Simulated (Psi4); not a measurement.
CHO3, charge -1, quintet, geometry from GFN2-xTB of the parent state (a higher spin typed on purpose: for a closed-shell molecule this is an excited state) (a gas-phase anion, which may not be bound at this level); B3LYP/6-31G** run with Psi4.

Psi4 was given this input:
```
memory 2 GB

molecule mol {
-1 5
  O     1.133934   -0.595474    0.060069
  C    -0.172049    0.046248   -0.010546
  O    -0.117490    1.273465    0.033117
  O    -1.108087   -0.728969   -0.101257
  H     1.765446    0.130336    0.127853
}

set basis 6-31g**
set reference uks

energy('b3lyp')
print_variables()
```

Task: What does Psi4 print? Leave out banner, timings and long lists.

Result: 
```
   => Loading Basis Set <=

    Name: 6-31G**
    Role: ORBITAL
    Keyword: BASIS

         ---------------------------------------------------------
                                   SCF
               by Justin Turney, Rob Parrish, Andy Simmonett
                          and Daniel G. A. Smith
                              UKS Reference
         ---------------------------------------------------------

  ==> Geometry <==

    Molecular point group: c1
    Full point group: C1

    Geometry (in Angstrom), charge = -1, multiplicity = 5:

       Center              X                  Y                   Z               Mass
    ------------   -----------------  -----------------  -----------------  -----------------
         O            1.162644862987    -0.593358055772     0.062147835248    15.994914619570
         C           -0.143338137013     0.048363944228    -0.008467164752    12.000000000000
         O           -0.088779137013     1.275580944228     0.035195835248    15.994914619570
         O           -1.079376137013    -0.726853055772    -0.099178164752    15.994914619570
         H            1.794156862987     0.132451944228     0.129931835248     1.007825032230

  Running in c1 symmetry.

  Rotational constants: A =      0.41940  B =      0.38236  C =      0.20001 [cm^-1]
  Rotational constants: A =  12573.36626  B =  11462.94425  C =   5996.25289 [MHz]
  Nuclear repulsion =  113.519557690566401

  Charge       = -1
  Multiplicity = 5
  Electrons    = 32
  Nalpha       = 18
  Nbeta        = 14

  ==> Algorithm <==

  SCF Algorithm Type is DF.
  DIIS enabled.
  MOM disabled.
  Fractional occupation disabled.
  Guess Type is SAD.
  Energy threshold   = 1.00e-06
  Density threshold  = 1.00e-06
  Integral threshold = 1.00e-12

  ==> Primary Basis <==

  Basis Set: 6-31G**
    Blend: 6-31G**
    Number of shells: 27
    Number of basis functions: 65
    Number of Cartesian functions: 65
    Spherical Harmonics?: false
    Max angular momentum: 2

  ==> DFT Potential <==

   => LibXC <=

    Version 7.1.2
    S. Lehtola, C. Steigemann, M. J. T. Oliveira, and M. A. L. Marques,  SoftwareX 7, 1–5 (2018) (10.1016/j.softx.2017.11.002)

   => Composite Functional: B3LYP <=

    B3LYP Hyb-GGA Exchange-Correlation Functional

    P. J. Stephens, F. J. Devlin, C. F. Chabalowski, and M. J. Frisch,  J. Phys. Chem. 98, 11623 (1994) (10.1021/j100096a001)

    Deriv               =              1
    GGA                 =           TRUE
    Meta                =          FALSE

    Exchange Hybrid     =           TRUE
    MP2 Hybrid          =          FALSE

   => Exchange Functionals <=

    0.0800   Slater exchange
    0.7200         Becke 88

   => Exact (HF) Exchange <=

    0.2000               HF

   => Correlation Functionals <=

    0.1900   Vosko, Wilk & Nusair (VWN5_RPA)
    0.8100   Lee, Yang & Parr

   => LibXC Density Thresholds  <==

    XC_HYB_GGA_XC_B3LYP:  1.00E-15

   => Molecular Quadrature <=

    Radial Scheme          =       TREUTLER
    Pruning Scheme         =           NONE
    Nuclear Scheme         =       TREUTLER

    Blocking Scheme        =         OCTREE
    BS radius alpha        =              1
    Pruning alpha          =              1
    Radial Points          =             75
    Spherical Points       =            302
    Total Points           =         107114
    Total Blocks           =            871
    Max Points             =            256
    Max Functions          =             64
    Weights Tolerance      =       1.00E-15

   => Loading Basis Set <=

    Name: (6-31G** AUX)
    Role: JKFIT
    Keyword: DF_BASIS_SCF

  ==> Integral Setup <==

  SCF_SUBTYPE=INCORE selected. In-core MEM_DF algorithm will be used.
  Using in-core AOs.

  ==> MemDFJK: Density-Fitted J/K Matrices <==

    J tasked:                   Yes
    K tasked:                   Yes
    wK tasked:                   No
    Algorithm:                 Core
    Schwarz Cutoff:           1E-12
[...]
   @DF-UKS iter   2:  -262.93038077991594    7.29471e-01   2.11772e-02 ADIIS/DIIS
   @DF-UKS iter   3:  -263.71071719543556   -7.80336e-01   9.93288e-03 ADIIS/DIIS
   @DF-UKS iter   4:  -263.84663460463679   -1.35917e-01   4.89003e-03 ADIIS/DIIS
   @DF-UKS iter   5:  -263.80556035911496    4.10742e-02   7.31332e-03 ADIIS/DIIS
   @DF-UKS iter   6:  -263.89491644824579   -8.93561e-02   2.20160e-03 ADIIS/DIIS
   @DF-UKS iter   7:  -263.90213055397061   -7.21411e-03   1.22079e-03 ADIIS/DIIS
   @DF-UKS iter   8:  -263.90418135026124   -2.05080e-03   6.89962e-04 ADIIS/DIIS
   @DF-UKS iter   9:  -263.90479601234597   -6.14662e-04   3.68846e-04 ADIIS/DIIS
   @DF-UKS iter  10:  -263.90503781165330   -2.41799e-04   5.20084e-05 DIIS
   @DF-UKS iter  11:  -263.90504552059951   -7.70895e-06   2.11435e-05 DIIS
   @DF-UKS iter  12:  -263.90504782012312   -2.29952e-06   2.84098e-05 DIIS
   @DF-UKS iter  13:  -263.90505037751154   -2.55739e-06   2.57291e-05 DIIS
   @DF-UKS iter  14:  -263.90506151395829   -1.11364e-05   1.17625e-05 DIIS
   @DF-UKS iter  15:  -263.90506358762616   -2.07367e-06   5.11152e-06 DIIS
   @DF-UKS iter  16:  -263.90506450595819   -9.18332e-07   2.12760e-06 DIIS
   @DF-UKS iter  17:  -263.90506460641024   -1.00452e-07   6.92952e-07 DIIS
  Energy and wave function converged.

  ==> Post-Iterations <==

   Electrons on quadrature grid:
      Nalpha   =   18.0000050988 ; deviation = 5.099e-06
      Nbeta    =   14.0000002937 ; deviation = 2.937e-07
      Ntotal   =   32.0000053924 ; deviation = 5.392e-06

   @Spin Contamination Metric:   1.154624034E-02
   @S^2 Expected:                6.000000000E+00
   @S^2 Observed:                6.011546240E+00
   @S   Expected:                2.000000000E+00
   @S   Observed:                2.000000000E+00

    Orbital Energies [Eh]
    ---------------------

    Alpha Occupied:

[...]
    Alpha Virtual:

[...]
    Beta Occupied:

[...]
    Beta Virtual:

[...]
    Final Occupation by Irrep:
              A
    DOCC [    14 ]
    SOCC [     4 ]
    NA   [    18 ]
    NB   [    14 ]

  @DF-UKS Final Energy:  -263.90506460641024

   => Energetics <=

    Nuclear Repulsion Energy =            113.5195576905664012
    One-Electron Energy =                -594.4154893873106857
    Two-Electron Energy =                 242.7403390664273388
    DFT Exchange-Correlation Energy =     -25.7494719760932931
    Empirical Dispersion Energy =           0.0000000000000000
    VV10 Nonlocal Energy =                  0.0000000000000000
    Total Energy =                       -263.9050646064102352

  UHF NO Occupations:
  HONO-2 :   16  A 1.0000000
  HONO-1 :   17  A 1.0000000
  HONO-0 :   18  A 1.0000000
  LUNO+0 :   19  A 0.0026869
  LUNO+1 :   20  A 0.0011647
  LUNO+2 :   21  A 0.0005674
  LUNO+3 :   22  A 0.0003819

Computation Completed

Properties will be evaluated at   0.000000,   0.000000,   0.000000 [a0]

Properties computed using the SCF density matrix

 Multipole Moments:

 ------------------------------------------------------------------------------------
     Multipole            Electronic (a.u.)      Nuclear  (a.u.)        Total (a.u.)
 ------------------------------------------------------------------------------------

 L = 1.  Multiply by 2.5417464519 to convert [e a0] to [Debye]
 Dipole X            :         -2.7198482            1.6819408           -1.0379074
 Dipole Y            :         -0.5856443            0.1239552           -0.4616891
 Dipole Z            :         -0.2094758            0.1217983           -0.0876775
 Magnitude           :                                                    1.1393401

 ------------------------------------------------------------------------------------

  Variable Map:
  ----------------------------------------------------------------------------
[...]
  Array Variable Map:
  ----------------------------------------------------------------------------
[...]
[...]
```
